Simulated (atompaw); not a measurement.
# What the settings do to the PAW (atompaw) potential of Te

Base potential:

atompaw 4.2.0.5 input, output lines left out:

```
Te 52
LDA-PW scalarrelativistic loggrid 1500 logderivrange -5 5 251
5 5 4 0 0 0
5 0 1
5 1 5
0 0 0
c
c
c
c
v
c
c
c
v
c
v
2
2.00 1.75 1.80 1.35
y
0.2
n
y
1.35
n
y
0.15
n
custom polynom vanderbiltortho sinc
bessel
2.00
2.00
1.90
2.00
1.80
1.80
```

Cutoffs, loose and tight: the cutoffs (Ry, on a coarse ladder) from which the occupation-weighted sum of valence levels, in a spherical-Bessel basis at the reference potential, stays within 10 and 1 mRy of its value at 400 Ry. They see the waves, projectors and local potential, not the compensation charge or the core. A dash means not determined.

```csv
change,outcome,"cutoff, loose","cutoff, tight",bound ghosts
base,generated,50 Ry,80 Ry,none
wave 4d channel at 0.15 Ry: rc 1.80 bohr becomes 4d channel at -2.93 Ry: rc 1.80 bohr,generated,50 Ry,80 Ry,none
core correction smooth core density matched at 1.24 bohr,generated,50 Ry,80 Ry,none
functional PBE,generated,50 Ry,80 Ry,none
"local potential bessel scheme, radius 1.60 bohr",generated,50 Ry,80 Ry,none
"augmentation sinc compensation charge, radius 1.26 bohr; PAW radius 2.00 bohr; waves and projectors: custom polynom vanderbiltortho",generated,50 Ry,80 Ry,none
reference 4d10 5s2 5p4,generated,50 Ry,80 Ry,none
"all radii scaled by about 1.30 (s 2.60, p 2.48, d 2.34 bohr); local potential bessel scheme, radius 2.34 bohr; augmentation sinc compensation charge, radius 2.28 bohr; PAW radius 2.60 bohr; waves and projectors: custom polynom vanderbiltortho; core correction smooth core density matched at 1.76 bohr",generated,25 Ry,35 Ry,none
wave 5s (bound): rc 2.00 bohr becomes 5s (bound): rc 1.32 bohr,failed: atompaw: The overlap operator has at least one negative eigenvalue!,–,–,–
"augmentation sinc compensation charge, radius 1.75 bohr; PAW radius 2.00 bohr; waves and projectors: custom polynom2 7 10 vanderbiltortho",generated,35 Ry,200 Ry,none
```

**Question.** What comes out with this change to the base: wave 4d (bound): rc 1.80 bohr becomes 4d (bound): rc 1.98 bohr?

**Answer.** outcome: generated; cutoff, loose: 40 Ry; cutoff, tight: 70 Ry; bound ghosts: none.

Time and hardware: 11 timed runs behind this (1 unconverged or failed) lasted 3.1 to 4 s of wall time each (median 3.5 s), on one thread (processor not recorded).
